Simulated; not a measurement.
Geometry optimisation, RKS B3LYP/6-31G*.

Input:

```yaml
crystal:
  periodic: [false, false, false]
  atoms:
    - { symbol: C, position_ang: [-0.82735, 1.83407, -0.96609] }
    - { symbol: Si, position_ang: [0.62301, 0.96991, -1.14548] }
    - { symbol: C, position_ang: [0.89765, -0.59793, -0.04794] }
    - { symbol: "N", position_ang: [-0.34205, -0.7239, 0.76998] }
    - { symbol: H, position_ang: [-1.17669, 2.71979, -1.46494] }
    - { symbol: H, position_ang: [1.03137, -1.50996, -0.631] }
    - { symbol: H, position_ang: [1.75348, -0.49914, 0.62113] }
    - { symbol: H, position_ang: [-0.31011, -1.52088, 1.42086] }
    - { symbol: H, position_ang: [-0.49335, 0.1479, 1.29564] }
    - { symbol: H, position_ang: [-1.15596, -0.81985, 0.14786] }
total_charge: 1
basis:
  gaussian: { orbitals: "6-31G*" }
hamiltonian:
  xc: b3lyp
relax:
  f_tol: 0.015
  max_steps: 40
```

Command:

```bash
$ dft run input.yaml --threads 1 --pin off --max-ram 2048MiB --backend cpu --events-out ev --progress --plain --runs-dir out
```

Problem. Where does it end, and by what steps?

Solution. It converged. Limits of this set-up: the dipole of an ion depends on the origin. After 7 steps the energy has fallen by 0.231 eV; H5 moved furthest, 0.24 Å.

```tsv
step	energy less start (eV)	largest force component (eV/Å)	accepted
0	0.0000	1.623	yes
1	-0.1369	0.764	yes
2	-0.1961	0.834	yes
3	-0.2084	0.689	yes
4	-0.2298	0.124	yes
5	-0.2308	0.063	yes
6	-0.2310	0.019	yes
7	-0.2310	0.006	yes
```

```xyz
10
Properties=species:S:1:pos:R:3
C -0.641 1.811 -1.070
Si 0.793 0.985 -1.247
C 0.882 -0.553 -0.069
N -0.373 -0.710 0.780
H -1.328 2.612 -1.311
H 0.998 -1.477 -0.641
H 1.726 -0.470 0.620
H -0.332 -1.526 1.408
H -0.523 0.132 1.351
H -1.201 -0.804 0.179
```

The run took 30 s on 1 thread of Arm Neoverse V1, on a shared host, peak memory 0.15 GiB.
